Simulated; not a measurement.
La13+, 44 electrons, occupied as [Kr] 4d8 (the NIST ground configuration).

Calculated with a radial shooting solver on a logarithmic mesh with Libxc functionals: Dirac Kohn-Sham, AM05, spin-unpolarised, spherical densities, point nucleus; open shells are shared between the two j in proportion to 2j + 1.

Energy parts (eV):
total: -229615.79
kinetic: 245778.48
electron-nucleus: -548377.27
Hartree: 78142.94
exchange-correlation: -5159.93

Orbitals (lengths in bohr, moments of r in powers of bohr; r(max) is where P^2 peaks):
orbital  occ.  eigenvalue (eV)   r(max)      <r>  small-component weight
1s1/2       2        -38925.88  0.01609  0.02508                4.44e-02
2s1/2       2        -6397.618  0.09115   0.1070                9.61e-03
2p1/2       2        -6049.264  0.06951  0.08993                9.65e-03
2p3/2       4        -5636.570  0.07468  0.09602                9.09e-03
3s1/2       2        -1551.858   0.2606   0.2847                2.93e-03
3p1/2       2        -1405.009   0.2471   0.2743                2.88e-03
3p3/2       4        -1324.260   0.2584   0.2863                2.72e-03
3d3/2       4        -1066.978   0.2077   0.2570                2.60e-03
3d5/2       6        -1049.644   0.2109   0.2608                2.56e-03
4s1/2       2        -488.2410   0.6029   0.6411                9.42e-04
4p1/2       2        -433.2273   0.6114   0.6564                8.84e-04
4p3/2       4        -414.8728   0.6344   0.6803                8.38e-04
4d3/2     3.2        -323.5502   0.6498   0.7164                7.18e-04
4d5/2     4.8        -320.1489   0.6569   0.7238                7.07e-04
4f5/2       0        -213.8454   0.6460   0.7929                4.93e-04
4f7/2       0        -213.3298   0.6487   0.7958                4.90e-04
5s1/2       0        -218.6226    1.244    1.275                3.46e-04
5p1/2       0        -198.0616    1.303    1.336                3.21e-04
5p3/2       0        -192.7061    1.342    1.373                3.09e-04
5d3/2       0        -159.3531    1.478    1.511                2.65e-04
5d5/2       0        -158.3453    1.490    1.521                2.62e-04

The highest occupied level is 4d5/2 at -320.15 eV. For comparison, the ionisation energy in NIST's Atomic Spectra Database is 332 eV (theoretical). In exact Kohn-Sham theory the highest level is minus the ionisation energy, but local and semilocal functionals leave it too shallow, through self-interaction and a potential that decays too fast; potentials with the right tail come closer.

Beside tabulated values, note that spin-unpolarised runs miss the spin-polarisation part of the exchange energy of open shells.

Cost: the calculation behind this took 0.15 s of wall time on one thread (processor not recorded).
